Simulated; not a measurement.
Consider the substitution at a C–Si bond: `C[Si](N)(N)S` + `BO` → `BOC` + `N[SiH](N)S`.

Isolated molecules relaxed with PBE0-D4/def2-TZVP; ΔE leaves out vibrations. CCSD(T)/CBS is the MP2 limit (def2-TZVPP, def2-QZVPP) plus CCSD(T) − MP2 in def2-TZVPP, frozen cores. This one scheme is used for every species. DFT in def2-TZVPP. One conformer a species, not always the lowest.

```json
{"level": "LDA (SPW92)", "ΔE (kJ/mol)": "91.7", "difference from CCSD(T)/CBS": "-6.2"}
{"level": "r2SCAN-D4", "ΔE (kJ/mol)": "97.0", "difference from CCSD(T)/CBS": "-0.9"}
{"level": "B97M-V", "ΔE (kJ/mol)": "95.8", "difference from CCSD(T)/CBS": "-2.1"}
{"level": "PBE0-D4", "ΔE (kJ/mol)": "96.8", "difference from CCSD(T)/CBS": "-1.1"}
{"level": "r2SCAN0", "ΔE (kJ/mol)": "97.1", "difference from CCSD(T)/CBS": "-0.8"}
{"level": "CAM-B3LYP", "ΔE (kJ/mol)": "85.5", "difference from CCSD(T)/CBS": "-12.4"}
{"level": "LC-ωPBE", "ΔE (kJ/mol)": "94.9", "difference from CCSD(T)/CBS": "-3.0"}
{"level": "RPA@PBE/def2-TZVPP", "ΔE (kJ/mol)": "87.4", "difference from CCSD(T)/CBS": "-10.5"}
{"level": "MP2/def2-TZVPP", "ΔE (kJ/mol)": "102.9", "difference from CCSD(T)/CBS": "5.0"}
{"level": "HF/CBS(def2)", "ΔE (kJ/mol)": "79.4", "difference from CCSD(T)/CBS": "-18.5"}
{"level": "CCSD(T)/CBS", "ΔE (kJ/mol)": "97.9", "difference from CCSD(T)/CBS": "0"}
```

Largest T1 diagnostic among the species: 0.014.

From PBE to PBE0 (25 % exact exchange), in def2-TZVPP and without D4, ΔE moves by +3.4 kJ/mol. At CCSD(T), def2-SVP lies −16.1 kJ/mol from the extrapolated value and def2-TZVPP −2.4 kJ/mol.

CCSD(T)/CBS has its own doubt, a few kJ/mol and more with outer-core shells, so smaller differences from it don't rank the levels.

Wall-clock times of runs on species here (5 to 13 atoms): PBE0-D4/def2-TZVPP single point (4 runs), 0.65 to 4.7 s each; LC-wPBE/def2-TZVPP single point (3 runs), 0.95 to 6.5 s each; MP2/def2-QZVPP single point (3 runs), 5 to 29 s each; PBE0-D4/def2-TZVP vibrational analysis (4 runs), 13 s to 4.3 min each. They ran on 2 to 4 threads of Arm Neoverse V1 or Arm Neoverse V2 (where recorded). Some hosts were shared, so the times are rough. The program was a development build.
